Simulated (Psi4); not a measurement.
H5Si2, charge +1, singlet, at a GFN2-xTB geometry (a state made from the parent by changing its charge); Psi4 with B97M-V/6-31G*.

Psi4 was given this input:
```
memory 2 GB

molecule mol {
1 1
Si    1.201311   -0.115443    0.008216
Si   -1.171440    0.111398   -0.008236
H     2.214478    0.944732   -0.055170
H     2.013209   -1.336581    0.087656
H    -1.608172   -0.390572    1.297832
H    -1.413115    1.546896   -0.193784
H    -1.624592   -0.707854   -1.136251
}

set {
  basis 6-31g*
  reference rks
}

energy('b97m-v')
print_variables()
```

Task: Predict the main parts of the log of this Psi4 run.

Result: 
```
   => Loading Basis Set <=

    Name: 6-31G*
    Role: ORBITAL
    Keyword: BASIS

         ---------------------------------------------------------
                                   SCF
               by Justin Turney, Rob Parrish, Andy Simmonett
                          and Daniel G. A. Smith
                              RKS Reference
         ---------------------------------------------------------

  ==> Geometry <==

    Molecular point group: c1
    Full point group: C1

    Geometry (in Angstrom), charge = 1, multiplicity = 1:

       Center              X                  Y                   Z               Mass
    ------------   -----------------  -----------------  -----------------  -----------------
         SI           1.194519490245    -0.114523179255     0.008220497633    27.976926534650
         SI          -1.178231509755     0.112317820745    -0.008231502367    27.976926534650
         H            2.207686490245     0.945651820745    -0.055165502367     1.007825032230
         H            2.006417490245    -1.335661179255     0.087660497633     1.007825032230
         H           -1.614963509755    -0.389652179255     1.297836497633     1.007825032230
         H           -1.419906509755     1.547815820745    -0.193779502367     1.007825032230
         H           -1.631383509755    -0.706934179255    -1.136246502367     1.007825032230

  Running in c1 symmetry.

  Rotational constants: A =      1.93320  B =      0.17040  C =      0.16596 [cm^-1]
  Rotational constants: A =  57955.89667  B =   5108.57180  C =   4975.43097 [MHz]
  Nuclear repulsion =   81.817940966289044

  Charge       = 1
  Multiplicity = 1
  Electrons    = 32
  Nalpha       = 16
  Nbeta        = 16

  ==> Algorithm <==

  SCF Algorithm Type is DF.
  DIIS enabled.
  MOM disabled.
  Fractional occupation disabled.
  Guess Type is SAD.
  Energy threshold   = 1.00e-06
  Density threshold  = 1.00e-06
  Integral threshold = 1.00e-12

  ==> Primary Basis <==

  Basis Set: 6-31G*
    Blend: 6-31G*
    Number of shells: 26
    Number of basis functions: 48
    Number of Cartesian functions: 48
    Spherical Harmonics?: false
    Max angular momentum: 2

  ==> DFT Potential <==

   => LibXC <=

    Version 7.1.2
    S. Lehtola, C. Steigemann, M. J. T. Oliveira, and M. A. L. Marques,  SoftwareX 7, 1–5 (2018) (10.1016/j.softx.2017.11.002)

   => Composite Functional: B97M-V <=

    B97M-V GGA Exchange-Correlation Functional

    N. Mardirossian and M. Head-Gordon,  J. Chem. Phys. 142, 074111 (2015) (10.1063/1.4907719)

    Deriv               =              1
    GGA                 =           TRUE
    Meta                =           TRUE

    Exchange Hybrid     =          FALSE
    MP2 Hybrid          =          FALSE

   => Exchange-Correlation Functionals <=

    1.0000   B97M-V exchange-correlation functional

   => LibXC Density Thresholds  <==

    XC_MGGA_XC_B97M_V:  1.00E-15

   => VV10 Non-Local Parameters <=

    VV10 B              =     6.0000E+00
    VV10 C              =     1.0000E-02

   => Molecular Quadrature <=

    Radial Scheme          =       TREUTLER
    Pruning Scheme         =           NONE
    Nuclear Scheme         =       TREUTLER

    Blocking Scheme        =         OCTREE
    BS radius alpha        =              1
    Pruning alpha          =              1
    Radial Points          =             75
    Spherical Points       =            302
    Total Points           =         151851
    Total Blocks           =           1184
    Max Points             =            256
    Max Functions          =             47
    Weights Tolerance      =       1.00E-15

   => Loading Basis Set <=

    Name: (6-31G* AUX)
    Role: JKFIT
    Keyword: DF_BASIS_SCF

  ==> Integral Setup <==

  SCF_SUBTYPE=INCORE selected. In-core MEM_DF algorithm will be used.
  Using in-core AOs.

  ==> MemDFJK: Density-Fitted J/K Matrices <==

    J tasked:                   Yes
    K tasked:                    No
    wK tasked:                   No
    Algorithm:                 Core
    Schwarz Cutoff:           1E-12
    Mask sparsity (%):       0.1736
    Fitting Condition:        1E-10

   => Auxiliary Basis Set <=

  Basis Set: (6-31G* AUX)
    Blend: CC-PVDZ-JKFIT
    Number of shells: 117
    Number of basis functions: 385
    Number of Cartesian functions: 385
    Spherical Harmonics?: false
    Max angular momentum: 3

  Minimum eigenvalue in the overlap matrix is 7.7850124368E-03.
  Reciprocal condition number of the overlap matrix is 1.4336494784E-03.
    Using symmetric orthogonalization.

  ==> Pre-Iterations <==

  SCF Guess: Superposition of Atomic Densities via on-the-fly atomic UHF (no occupation information).

   -------------------------
    Irrep   Nso     Nmo
   -------------------------
     A         48      48
   -------------------------
    Total      48      48
   -------------------------

  ==> Iterations <==

                           Total Energy        Delta E     RMS |[F,P]|

   @DF-RKS iter SAD:  -581.29098877016145   -5.81291e+02   0.00000e+00
   @DF-RKS iter   1:  -581.43381927041105   -1.42831e-01   3.37554e-03 DIIS/ADIIS
   @DF-RKS iter   2:  -581.43790014512570   -4.08087e-03   2.82654e-03 DIIS/ADIIS
   @DF-RKS iter   3:  -581.45623078296137   -1.83306e-02   5.48498e-04 DIIS/ADIIS
   @DF-RKS iter   4:  -581.45698775774702   -7.56975e-04   7.71617e-05 DIIS
   @DF-RKS iter   5:  -581.45700114020553   -1.33825e-05   2.55522e-05 DIIS
   @DF-RKS iter   6:  -581.45700260668082   -1.46648e-06   4.65182e-06 DIIS
   @DF-RKS iter   7:  -581.45700265715743   -5.04766e-08   7.15211e-07 DIIS
  Energy and wave function converged.

  ==> Post-Iterations <==

   Electrons on quadrature grid:
      Ntotal   =   31.9999988106 ; deviation = -1.189e-06

    Orbital Energies [Eh]
    ---------------------

    Doubly Occupied:

       1A    -66.496417     2A    -66.417150     3A     -5.603541
       4A     -5.530402     5A     -3.886535     6A     -3.874677
       7A     -3.873104     8A     -3.807124     9A     -3.803687
      10A     -3.803404    11A     -0.760795    12A     -0.693916
      13A     -0.562967    14A     -0.538030    15A     -0.527873
      16A     -0.522210

    Virtual:

      17A     -0.376779    18A     -0.241874    19A     -0.227513
      20A     -0.146543    21A     -0.145373    22A     -0.115976
      23A     -0.092274    24A     -0.043142    25A     -0.002770
      26A      0.009896    27A      0.025327    28A      0.046317
      29A      0.058133    30A      0.058948    31A      0.185938
      32A      0.227271    33A      0.296250    34A      0.350528
      35A      0.353704    36A      0.429053    37A      0.435056
      38A      0.445411    39A      0.477730    40A      0.484055
      41A      0.628113    42A      0.705035    43A      0.835230
      44A      0.837876    45A      0.844760    46A      0.857659
      47A      2.648972    48A      2.757276

    Final Occupation by Irrep:
              A
    DOCC [    16 ]
    NA   [    16 ]
    NB   [    16 ]

  @DF-RKS Final Energy:  -581.45700265715743

   => Energetics <=

    Nuclear Repulsion Energy =             81.8179409662890436
    One-Electron Energy =                -959.9764024885969320
    Two-Electron Energy =                 339.9422194720505104
    DFT Exchange-Correlation Energy =     -43.3750910968191263
    Empirical Dispersion Energy =           0.0000000000000000
    VV10 Nonlocal Energy =                  0.1343304899190355
    Total Energy =                       -581.4570026571574317

Computation Completed

Properties will be evaluated at   0.000000,   0.000000,   0.000000 [a0]

Properties computed using the SCF density matrix

 Multipole Moments:

 ------------------------------------------------------------------------------------
     Multipole            Electronic (a.u.)      Nuclear  (a.u.)        Total (a.u.)
 ------------------------------------------------------------------------------------

 L = 1.  Multiply by 2.5417464519 to convert [e a0] to [Debye]
 Dipole X            :          1.1986630           -0.4235213            0.7751417
 Dipole Y            :         -0.1647894            0.0573439           -0.1074455
 Dipole Z            :          0.0124413            0.0002861            0.0127274
 Magnitude           :                                                    0.7826565

 ------------------------------------------------------------------------------------

  Variable Map:
  ----------------------------------------------------------------------------
  "CURRENT ENERGY"              =>    -581.457002657157
  "CURRENT REFERENCE ENERGY"    =>    -581.457002657157
  "DD SOLVATION ENERGY"         =>       0.000000000000
  "DFT FUNCTIONAL TOTAL ENERGY" =>    -581.457002657157
  "DFT TOTAL ENERGY"            =>    -581.457002657157
  "DFT VV10 ENERGY"             =>       0.134330489919
  "DFT XC ENERGY"               =>     -43.375091096819
  "GRID ELECTRONS ALPHA"        =>      15.999999405302
  "GRID ELECTRONS BETA"         =>      15.999999405302
  "GRID ELECTRONS TOTAL"        =>      31.999998810604
  "NUCLEAR REPULSION ENERGY"    =>      81.817940966289
  "ONE-ELECTRON ENERGY"         =>    -959.976402488597
  "PCM POLARIZATION ENERGY"     =>       0.000000000000
  "PE ENERGY"                   =>       0.000000000000
  "SCF ITERATION ENERGY"        =>    -581.457002657157
  "SCF ITERATIONS"              =>       7.000000000000
  "SCF TOTAL ENERGY"            =>    -581.457002657157
  "TWO-ELECTRON ENERGY"         =>     339.942219472051
  "XC GRID RADIAL POINTS"       =>      75.000000000000
  "XC GRID SPHERICAL POINTS"    =>     302.000000000000
  "XC GRID TOTAL POINTS"        =>  151851.000000000000

  Array Variable Map:
  ----------------------------------------------------------------------------
  "CURRENT DIPOLE"              =>       0.775141731249 ... 0.012727436163 1 by 3
  "SCF DIPOLE"                  =>       0.775141731249 ... 0.012727436163 1 by 3
  "SCF TOTAL ENERGIES"          =>    -581.290988770161 ... -581.457002657157 1 by 8
```
